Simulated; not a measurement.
Hs2+, 106 electrons, occupied as [Rn] 5f14 6d5 7s1 (the NIST ground configuration).

Method: Dirac Kohn-Sham, exchange-only B88, spin-unpolarised, spherical densities, finite nucleus; open shells are shared between the two j in proportion to 2j + 1; Fermi nuclear charge, rms radius 5.97 fm (estimated from 0.836 A^(1/3) + 0.57 fm); computed with a radial shooting solver on a logarithmic mesh with Libxc functionals.

Energy parts (hartree):
part                    energy
total              -42855.8622
kinetic             58847.4771
electron-nucleus  -116462.4276
Hartree             15406.9062
exchange             -647.8179

Orbitals (lengths in bohr, moments of r in powers of bohr; <r^-3> diverges for s and p1/2):
| orbital | occ. | eigenvalue (hartree) | <r^2> | <1/r> | <r^-3> |
|---|---|---|---|---|---|
| 1s1/2 | 2 | -6376.140 | 0.0001601 | 169.8 | - |
| 2s1/2 | 2 | -1273.117 | 0.002289 | 44.91 | - |
| 2p1/2 | 2 | -1238.301 | 0.001497 | 45.30 | - |
| 2p3/2 | 4 | -913.6640 | 0.002647 | 27.52 | 64360 |
| 3s1/2 | 2 | -337.7895 | 0.01503 | 15.89 | - |
| 3p1/2 | 2 | -320.9464 | 0.01319 | 15.89 | - |
| 3p3/2 | 4 | -243.1249 | 0.01917 | 11.16 | 17180 |
| 3d3/2 | 4 | -216.6719 | 0.01408 | 11.06 | 3105 |
| 3d5/2 | 6 | -202.7672 | 0.01562 | 10.30 | 2133 |
| 4s1/2 | 2 | -94.68345 | 0.06781 | 6.784 | - |
| 4p1/2 | 2 | -86.55155 | 0.06607 | 6.699 | - |
| 4p3/2 | 4 | -64.71575 | 0.09055 | 5.086 | 4944 |
| 4d3/2 | 4 | -51.99988 | 0.08658 | 4.917 | 867.8 |
| 4d5/2 | 6 | -48.33882 | 0.09369 | 4.647 | 575.7 |
| 4f5/2 | 6 | -31.61015 | 0.08150 | 4.427 | 154.5 |
| 4f7/2 | 8 | -30.55022 | 0.08466 | 4.326 | 140.9 |
| 5s1/2 | 2 | -23.93776 | 0.2668 | 3.120 | - |
| 5p1/2 | 2 | -20.38813 | 0.2789 | 3.014 | - |
| 5p3/2 | 4 | -14.33209 | 0.3808 | 2.388 | 1362 |
| 5d3/2 | 4 | -9.15214 | 0.4395 | 2.178 | 212.3 |
| 5d5/2 | 6 | -8.27826 | 0.4777 | 2.066 | 137.6 |
| 6s1/2 | 2 | -4.47665 | 1.179 | 1.347 | - |
| 6p1/2 | 2 | -3.28234 | 1.384 | 1.230 | - |
| 5f5/2 | 6 | -2.30807 | 0.7391 | 1.649 | 25.07 |
| 6p3/2 | 4 | -2.15675 | 2.064 | 0.9614 | 234.8 |
| 5f7/2 | 8 | -2.14293 | 0.7790 | 1.604 | 22.33 |
| 6d3/2 | 2 | -0.85655 | 3.886 | 0.6979 | 20.84 |
| 7s1/2 | 1 | -0.84181 | 7.094 | 0.5061 | - |
| 6d5/2 | 3 | -0.77429 | 4.418 | 0.6511 | 12.62 |

The highest occupied level is 6d5/2 at -21.069 eV. Summed over all electrons, <r^2> = 62.41 bohr^2, which gives a Langevin (diamagnetic) susceptibility term of -49.4 x 10^-6 cm^3/mol. For comparison, the ionisation energy in NIST's Atomic Spectra Database is 29.3 eV (semi-empirical). In exact Kohn-Sham theory the highest level is minus the ionisation energy, but local and semilocal functionals leave it too shallow, through self-interaction and a potential that decays too fast; potentials with the right tail come closer. The density falls to 0.001 e/bohr^3 at r = 4.03 bohr.

Beside tabulated values, note that spin-unpolarised runs miss the spin-polarisation part of the exchange energy of open shells.

Run time: the run behind this needed 0.2 s of wall time on one thread (processor not recorded).
